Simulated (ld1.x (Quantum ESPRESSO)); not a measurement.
**Scattering properties, TM potential for hydrogen (H)**

ld1.x (Quantum ESPRESSO) 7.5 input, shortened:

```
&input
   title='H', zed=1., rel=2, dft='PBE', iswitch=3,
   config='1s1 2p-2', rel_dist='average'
 /
 &inputp
   pseudotype=2, tm=.true., lloc=0,
   nlcc=.false.
 /
2
2P  2  1  -2.00   0.20  0.75  0.75  0.0
1S  1  0   1.00   0.00  0.90  0.90  0.0
 &test
   configts(1)='1s1'
 /
```

Open shells are filled in proportion to 2j + 1 (rel_dist='average').

The phase is arctan(r·u′/u) with u = r·R(r), unwrapped; energies in Ry, scanned from -2 to 5 Ry. A pole is an energy at which the radial function vanishes at the test radius. The pseudo phase is shifted by a multiple of π to meet the all-electron one at the reference energy, and phase errors are pseudo minus all-electron; the curves can meet again beyond the range given. Levels narrower than the energy grid can be missing from the lists of poles.

```
channel  radius (bohr)  reference energy (Ry)  poles, all-electron  poles, pseudo  unbroken range about the reference energy with phases within 0.05 rad  phase error 1 Ry above the reference energy (rad)
      s           0.99                  -0.48                 none           none                                                        the whole range                                             +0.001
   p1/2           0.99                   0.20                 none           none                                                        the whole range                                             -0.000
   p3/2           0.99                   0.20                 none           none                                                        the whole range                                             -0.000
```

Phases in the p1/2 channel:

```tsv
E (Ry)	all-electron	pseudo
-2.00	1.111	1.111
-1.76	1.102	1.102
-1.52	1.091	1.091
-1.28	1.081	1.081
-1.04	1.069	1.069
-0.80	1.057	1.057
-0.56	1.044	1.044
-0.32	1.030	1.030
-0.08	1.016	1.016
0.16	1.000	1.000
0.40	0.983	0.983
0.64	0.965	0.965
0.88	0.946	0.946
1.12	0.925	0.925
1.36	0.903	0.903
1.60	0.879	0.878
1.84	0.852	0.852
2.08	0.824	0.824
2.32	0.793	0.792
2.56	0.759	0.758
2.80	0.722	0.721
3.04	0.682	0.681
3.28	0.638	0.636
3.52	0.589	0.587
3.76	0.536	0.534
4.00	0.478	0.475
4.24	0.415	0.411
4.48	0.346	0.341
4.72	0.271	0.265
4.96	0.192	0.184
```

Timing: the calculation behind this needed 0.4 s of wall time on one thread (processor not recorded).
